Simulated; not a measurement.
Stepwise reaction of `CN[SiH](N)N` with water, as a gas-phase model of exchange steps in deposition or etching. ΔE in kJ/mol.

Program: an electronic-structure code. Geometries: PBE0-D4/def2-TZVP. ΔE: electronic, gas phase. CBS: MP2 limit from def2 TZ/QZ plus the TZ coupled-cluster correction, frozen cores. This one scheme is used for every species. Functionals use def2-TZVPP. B3LYP here is the variant with VWN-RPA as its local correlation; programs differ in this. One conformer a species, not always the lowest.

```tsv
step	reaction	PBE-D4	B3LYP-D4	ωB97M-V	CCSD(T)/CBS
1	`CN[SiH](N)N` + H₂O → `CN[SiH](N)O` + NH₃	-46.1	-49.8	-49.2	-46.9
2	`CN[SiH](N)O` + H₂O → `CN[SiH](O)O` + NH₃	-44.0	-48.1	-47.7	-46.0
```

(1) By hand: ΔE of the 2 steps together at CCSD(T)/CBS.

Answers

(1) (-46.9) + (-46.0) = -92.9 kJ/mol, or -46.5 kJ/mol a step.

In ΔE the steps differ by no more than 0.9 kJ/mol. All are downhill at CCSD(T)/CBS. PBE-D4 differs from CCSD(T)/CBS by 0.8 to 2.0 kJ/mol a step. Isolated molecules leave out the surface, adducts and barriers. Largest T1 diagnostic: 0.011.

Wall times of runs on species here (3 to 14 atoms): B97M-V/def2-TZVPP single point (2 runs), 0.55 to 1.2 s each on 2 threads; CCSD(T)/def2-TZVPP single point (5 runs), 0.3 s to 4.9 min each on 2 to 4 threads. They ran on AMD EPYC 7R13 or Arm Neoverse V1 (where recorded). Some hosts were shared with other jobs. The program was a development build.
